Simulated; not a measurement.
All-electron atom: Lv in [Rn] 5f14 6d10 7s2 7p3 7d1 (a chosen configuration; the ground configuration is not known). Calculated with a radial shooting solver on a logarithmic mesh with Libxc functionals: scalar-relativistic Kohn-Sham, BLYP, spin-polarised, spherical densities, finite nucleus; open shells are filled with parallel spins first (spin-orbit coupling, left out, can overturn this in heavy ions); Fermi nuclear charge, rms radius 6.12 fm (estimated from 0.836 A^(1/3) + 0.57 fm). Some entries of the table are withheld. Estimate them.

orbital  occ.  eigenvalue (hartree)  <1/r> (bohr^-1)  <r> (bohr)
1s up       1             -7791.401            206.4    0.009132
1s down     1             -7791.399            206.4    0.009132
2s up       1             -1615.887            48.67     0.03842
2s down     1             -1615.887            48.67     0.03842
2p up       3             -1180.477            32.97     0.03966
2p down     3             -1180.476            32.97     0.03966
3s up       1             -437.2862            17.13      0.1009
3s down     1             -437.2855            17.13      0.1009
3p up       3             -321.7469            12.93      0.1118
3p down     3             -321.7463            12.93      0.1118
3d up       5             -256.8707            11.54      0.1037
3d down     5             -256.8700            11.54      0.1037
4s up       1             -127.5690            7.455      0.2150
4s down     1             -127.5680            7.455      0.2150
4p up       3             -90.25530            5.903      0.2447
4p down     3             -90.25434            5.903      0.2447
4d up       5             -65.62161            5.255      0.2530
4d down     5             -65.62060            5.255      0.2530
4f up       7             -43.45501            4.881      0.2392
4f down     7             -43.45405            4.881      0.2392
5s up       1             -34.63451            3.546      0.4216
5s down     1             -34.63269            3.546      0.4216
5p up       3             -22.09197            2.844      0.4927
5p down     3             -22.09032            2.844      0.4927
5d up       5             -12.98803            2.435      0.5530
5d down     5             -12.98601            2.436      0.5529
6s up       1              -7.15284            1.650      0.8411
6s down     1              -7.14822            1.650      0.8411
5f up       7              -4.75307            2.020      0.6400
5f down     7              -4.75031            2.020      0.6400
6p up       3              -3.60090            1.264       1.050
6p down     3              -3.59648            1.264       1.049
6d up       5              -1.10434           0.9206       1.408
6d down     5              -1.09122           0.9274       1.396
7s up       1              -0.92987              (1)       1.950
7s down     1              -0.89262              (2)       1.929
7p up       3              -0.31422           0.4366       2.866
7p down     0              -0.26203           0.4336       2.902
7d up       1              -0.02237              (3)       7.749

Answer. 
(1) 7s up <1/r> (bohr^-1): 0.6610
(2) 7s down <1/r> (bohr^-1): 0.6700
(3) 7d up <1/r> (bohr^-1): 0.1666

The run behind this needed 0.44 s on one thread (processor not recorded).
